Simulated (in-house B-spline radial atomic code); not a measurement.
Response and correlation along the 40-electron series, closed shell [Kr] (4d3/2)4; the second-order energy is extrapolated in partial waves. Computed with an all-electron radial atomic-structure program (B-spline basis): relativistic RPA and second-order many-body perturbation theory on Dirac-Hartree-Fock.

Closed in jj coupling only.

For ions that NIST doesn't list, the configuration is carried over from the isoelectronic series.

```tsv
ion	Z	dipole polarisability (bohr³)	quadrupole polarisability (bohr⁵)	ratio of RPA to uncoupled dipole	second order correlation energy (Eh)	C6 of two such ions (Eh bohr⁶)
Bk57+	97	0.014822	0.0011484	0.88909	-2.7579	0.0031349
Cf58+	98	?	?	?	?	?
Es59+	99	0.013391	0.00095612	0.8907	-2.7749	0.0026814
Fm60+	100	0.012738	0.00087385	0.89149	-2.7834	0.0024835
Md61+	101	?	?	?	?	?
No62+	102	?	?	?	?	?
Lr63+	103	0.010997	0.00067132	0.89383	-2.8099	0.0019847
Rf64+	104	0.010481	0.00061607	0.8946	-2.8191	0.0018451
Db65+	105	0.0099944	0.00056591	0.89535	-2.8286	0.0017169
Sg66+	106	0.0095344	0.00052032	0.89609	-2.8383	0.001599
Bh67+	107	0.0090994	0.00047885	0.89683	-2.8483	0.0014905
Hs68+	108	0.0086881	0.00044107	0.89755	-2.8586	0.0013905
Mt69+	109	0.0082987	0.00040664	0.89826	-2.8692	0.0012983
Ds70+	110	0.0079301	0.00037522	0.89896	-2.8801	0.0012132
Rg71+	111	0.007581	0.00034653	0.89964	-2.8916	0.0011347
```

Problem. Fill in the row of Cf58+.

Solution. dipole polarisability (bohr³): 0.014085; quadrupole polarisability (bohr⁵): 0.0010473; ratio of RPA to uncoupled dipole: 0.8899; second order correlation energy (Eh): -2.7665; C6 of two such ions (Eh bohr⁶): 0.0028978.

Problem. Fill in the row of Md61+.

Solution. dipole polarisability (bohr³): 0.012123; quadrupole polarisability (bohr⁵): 0.00079951; ratio of RPA to uncoupled dipole: 0.89228; second order correlation energy (Eh): -2.7921; C6 of two such ions (Eh bohr⁶): 0.0023025.

Problem. Fill in the row of No62+.

Solution. dipole polarisability (bohr³): 0.011544; quadrupole polarisability (bohr⁵): 0.00073224; ratio of RPA to uncoupled dipole: 0.89306; second order correlation energy (Eh): -2.8009; C6 of two such ions (Eh bohr⁶): 0.0021367.

Problem. How fast does the dipole polarisability fall along the series?

Solution. From 0.01482 to 0.007581 bohr³; a fit of its logarithm against log Z from Z = 97 to 111 has slope -4.97.

Run times: 14 timed runs behind this needed 4 to 19 s of wall time each (median 7.2 s), on one thread (processor not recorded).
